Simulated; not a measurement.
Question: Spin polarisation of the 6p1 shell in Bi2+. Start: [Hg] 6p(up 0.5, down 0.5); electrons of 6p are moved from spin down to spin up, other shells keep equal spins. Method: non-relativistic Kohn-Sham, PBE, spin-polarised, spherical densities, point nucleus; computed with a radial shooting solver on a logarithmic mesh with Libxc functionals. Estimate the energy gained and the exchange splitting at a moment of 1 Bohr magnetons.

Answer: At moment 1 the spin-polarisation energy is -0.212 eV and the 6p exchange splitting 0.848 eV, that is 0.848 eV per Bohr magneton; E = -I m^2/4 would give I = 0.848 eV.

Run times: of two timed runs behind this, the shorter needed 0.33 s of wall time and the longer 0.34 s, on one thread (processor not recorded).
